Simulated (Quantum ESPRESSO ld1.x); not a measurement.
Input file for ld1.x (Quantum ESPRESSO 7.5):

```
 &input
    atom='Fm',
    iswitch=1,
    rel=2,
    dft='PBESOL',
    config='[Hg] 5f5 6p2',
    rel_dist='average',
    verbosity='high',
    lsmall=.true.,
    prefix='ld1',
    max_out_wfc=37,
    file_charge='ld1.rho',
 /
```

It prints (banner and zero overlaps left out):

```
     Program LD1 v.7.5 starts

     --------------------------- All-electron run ----------------------------

     dirac relativistic calculation

     atomic number is100.00
     dft =PBESOL   lsd =0 sic =0 latt =0  beta=0.20 tr2=1.0E-14
     Exchange-correlation= PBESOL
                           (   1   4  10   8   0   0   0)
     mesh =2153 r(mesh) = 100.56757 a.u. xmin = -8.00 dx = 0.00800
     1 Ry =  13.60569312 eV, c = 137.03599908

     n l j   nl                  e(Ry)          e(Ha)          e(eV)
     Spin orbit split results
     1 0 0.5 1S 1( 2.00)  -10493.396622033   -5246.698311016-142769.9342572
     2 0 0.5 2S 1( 2.00)   -2039.229547274   -1019.614773637 -27745.1314276
     2 1 0.5 2P 1( 2.00)   -1970.911423438    -985.455711719 -26815.6159999
     2 1 1.5 2P 1( 4.00)   -1540.716082342    -770.358041171 -20962.5102060
     3 0 0.5 3S 1( 2.00)    -541.449462642    -270.724731321  -7366.7952303
     3 1 0.5 3P 1( 2.00)    -510.632783476    -255.316391738  -6947.5129505
     3 1 1.5 3P 1( 4.00)    -409.329068334    -204.664534167  -5569.2056901
     4 0 0.5 4S 1( 2.00)    -157.509682701     -78.754841350  -2143.0284067
     4 1 0.5 4P 1( 2.00)    -143.346198764     -71.673099382  -1950.3243907
     4 1 1.5 4P 1( 4.00)    -115.791071402     -57.895535701  -1575.4177839
     3 2 1.5 3D 1( 4.00)    -362.652165150    -181.326082575  -4934.1340694
     3 2 2.5 3D 1( 6.00)    -343.226444915    -171.613222458  -4669.8336812
     5 0 0.5 5S 1( 2.00)     -49.700484600     -24.850242300   -676.2095415
     5 1 0.5 5P 1( 2.00)     -43.837526431     -21.918763215   -596.4399319
     5 1 1.5 5P 1( 4.00)     -36.505723631     -18.252861815   -496.6856730
     4 2 1.5 4D 1( 4.00)     -93.940777627     -46.970388814  -1278.1293921
     4 2 2.5 4D 1( 6.00)     -89.054781081     -44.527390541  -1211.6520225
     6 0 0.5 6S 1( 2.00)     -19.819380447      -9.909690224   -269.6564083
     5 2 1.5 5D 1( 4.00)     -27.936142266     -13.968071133   -380.0905787
     5 2 2.5 5D 1( 6.00)     -26.801397239     -13.400698619   -364.6515861
     4 3 2.5 4F 1( 6.00)     -60.279231905     -30.139615953   -820.1407310
     4 3 3.5 4F 1( 8.00)     -58.918734751     -29.459367376   -801.6302242
     5 3 2.5 5F 1( 2.14)     -16.896246046      -8.448123023   -229.8851386
     5 3 3.5 5F 1( 2.86)     -16.672282291      -8.336141145   -226.8379565
     6 1 0.5 6P 1( 0.67)     -17.653055763      -8.826527881   -240.1820594
     6 1 1.5 6P 1( 1.33)     -15.692829548      -7.846414774   -213.5118231
     Averaged results
     1 0     1S 1( 2.00)  -10493.396622033   -5246.698311016-142769.9342572
     2 0     2S 1( 2.00)   -2039.229547274   -1019.614773637 -27745.1314276
     2 1     2P 1( 6.00)   -1684.114529374    -842.057264687 -22913.5454706
     3 0     3S 1( 2.00)    -541.449462642    -270.724731321  -7366.7952303
     3 1     3P 1( 6.00)    -443.096973382    -221.548486691  -6028.6414436
     4 0     4S 1( 2.00)    -157.509682701     -78.754841350  -2143.0284067
     4 1     4P 1( 6.00)    -124.976113856     -62.488056928  -1700.3866528
     3 2     3D 1(10.00)    -350.996733009    -175.498366505  -4775.5538365
     5 0     5S 1( 2.00)     -49.700484600     -24.850242300   -676.2095415
     5 1     5P 1( 6.00)     -38.949657897     -19.474828949   -529.9370926
     4 2     4D 1(10.00)     -91.009179700     -45.504589850  -1238.2429704
     6 0     6S 1( 2.00)     -19.819380447      -9.909690224   -269.6564083
     5 2     5D 1(10.00)     -27.255295250     -13.627647625   -370.8271831
     4 3     4F 1(14.00)     -59.501804960     -29.750902480   -809.5632986
     5 3     5F 1( 5.00)     -16.768266757      -8.384133379   -228.1438917
     6 1     6P 1( 2.00)     -16.346238286      -8.173119143   -222.4019018

     final scf error:  6.2E-15 reached in  38 iterations

     Etot =  -69731.944063 Ry,  -34865.972031 Ha, -948751.431785 eV

     Ekin =   90468.838183 Ry,   45234.419091 Ha, 1230891.249509 eV
     Encl = -183199.675060 Ry,  -91599.837530 Ha,-2492558.559100 eV
     Eh   =   24085.649291 Ry,   12042.824646 Ha,  327701.952927 eV
     Exc  =   -1086.756477 Ry,    -543.378238 Ha,  -14786.075121 eV
```

Run on one thread of a shared host, so times are rough (Intel(R) Xeon(R) Processor @ 2.60GHz): 0.83 s of CPU time, 1.4 s wall, 38 iterations on 2153 mesh points.
